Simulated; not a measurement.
The astatine ion At19+, configuration [Kr] 4d10 4f14 5s2 5p4 (the NIST ground configuration). Calculated with a radial shooting solver on a logarithmic mesh with Libxc functionals: Dirac Kohn-Sham, PBE, spin-unpolarised, spherical densities, finite nucleus; open shells fill j = l - 1/2 first; Fermi nuclear charge, rms radius 5.5391 fm.

Radial electron density D(r) = 4 pi r^2 rho(r):

| r (bohr) | D(r) (e/bohr) |
|---|---|
| 0.001731 | 31.85 |
| 0.001983 | 37.78 |
| 0.002272 | 44.54 |
| 0.002603 | 52.12 |
| 0.002982 | 60.49 |
| 0.003417 | 69.54 |
| 0.003883 | 78.54 |
| 0.004449 | 88.34 |
| 0.005097 | 98.02 |
| 0.005839 | 107.1 |
| 0.00669 | 115.1 |
| 0.007604 | 121.0 |
| 0.008711 | 125.2 |
| 0.009981 | 126.9 |
| 0.01143 | 125.9 |
| 0.0131 | 122.8 |
| 0.01489 | 118.7 |
| 0.01706 | 114.4 |
| 0.01954 | 111.9 |
| 0.02239 | 113.0 |
| 0.02565 | 118.6 |
| 0.02916 | 127.9 |
| 0.0334 | 140.3 |
| 0.03827 | 152.3 |
| 0.04384 | 159.8 |
| 0.05023 | 159.9 |
| 0.05755 | 152.2 |
| 0.06541 | 140.9 |
| 0.07494 | 130.4 |
| 0.08585 | 127.4 |
| 0.09836 | 134.0 |
| 0.1127 | 145.6 |
| 0.1281 | 152.6 |
| 0.1467 | 148.0 |
| 0.1681 | 129.9 |
| 0.1926 | 106.8 |
| 0.2207 | 91.35 |
| 0.2508 | 89.80 |
| 0.2873 | 97.65 |
| 0.3292 | 103.5 |
| 0.3771 | 97.82 |
| 0.4321 | 80.49 |
| 0.4911 | 60.09 |
| 0.5626 | 41.37 |
| 0.6446 | 28.52 |
| 0.7385 | 20.01 |
| 0.8461 | 13.39 |
| 0.9694 | 7.798 |
| 1.102 | 3.883 |
| 1.262 | 1.450 |
| 1.446 | 0.4047 |
| 1.657 | 0.08074 |
| 1.898 | 0.01101 |
| 2.157 | 0.001142 |

D(r) has 4 maxima, at r = 0.0101, 0.0471, 0.131, 0.332 bohr, and minima at 0.0202, 0.0838, 0.239 bohr, inside which lie 2.04, 11.00, 30.29 electrons.

The run behind this took 0.14 s on one thread (processor not recorded).
